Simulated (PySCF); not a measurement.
Species: C₅H₃ClF₄.
Geometry (PBE0-D3(BJ)/def2-SVP, Å), atoms numbered from 1 in this order:
```
atom  x, y, z in Å
F1     1.615    1.539   -2.378
C2     1.948    0.663   -1.465
F3     3.203    0.318   -1.533
C4     1.081    0.176   -0.563
F5     1.562   -0.713    0.314
C6    -0.308    0.555   -0.503
C7    -1.242    0.139    0.368
F8    -2.483    0.606    0.226
C9    -1.116   -0.801    1.505
Cl10  -1.964   -2.346    1.161
H11   -0.636    1.266   -1.264
H12   -0.070   -1.032    1.720
H13   -1.595   -0.369    2.395
```

Linear response at CAM-B3LYP/def2-SVPD (PySCF, frozen core in the response, non-relativistic). The structure is a single PBE0-D3(BJ)/def2-SVP conformer in the gas phase; no vibrational or solvent corrections.

Static isotropic polarisability: 85.83 au (12.72 Å³), principal values 58.1, 69.0, 130.4 au.

(1) What is the polarisability at 1064 nm and at the sodium D line?

(2) What is the isotropic C6 coefficient between two such molecules, C6 = (3/π)∫α(iω)² dω?

(3) Which effective excitation energy ω̄ makes London's formula C6 = (3/4)α²ω̄ exact here?

(4) What does −C6/R⁶ come to at R = 10 Å between centres?

(5) How anisotropic is the static polarisability, by Δα² = ½[(α1 − α2)² + (α2 − α3)² + (α3 − α1)²]?

(6) What n − 1 at the D line would an ideal gas of it have at 273.15 K and 1 atm (2.6868 × 10¹⁹ cm⁻³), by n − 1 = 2π·N·α′?

(7) What three-body coefficient follows from the one-pole estimate C9 = (3/4)·α·C6?

## Answers

(1) 87.15 au at 1064 nm (+1.5 %), 90.53 au at 589.3 nm (+5.5 %). The rise at 589.3 nm is 3.56 times that at 1064 nm; a pure ω² law gives 3.26. The lowest singlet lies at 228 nm, shorter than both wavelengths.

(2) 2866 au (Eh·bohr⁶) by a ten-point quadrature over imaginary frequencies, which is 1710 eV·Å⁶ or 165 J·nm⁶/mol.

(3) ω̄ = 4·C6/(3α²) = 0.519 Eh = 14.1 eV. A one-pole form α(ω) = α/(1 − ω²/ω̄²) fitted to the 1064 nm value gives 9.5 eV.

(4) -170 J/mol. This is the leading, orientation-averaged term; C8 and higher terms are left out.

(5) Δα = 67.5 au, or 0.79 of the isotropic value.

(6) 22.65 × 10⁻⁴, a formal value whether or not that pressure can be reached.

(7) 185000 au. This is an estimate from the two numbers above, not a computed integral.

The TDDFT CAM-B3LYP/def2-SVPD run behind this (13 atoms in its input) took 92 s of wall time on one thread (processor not recorded).
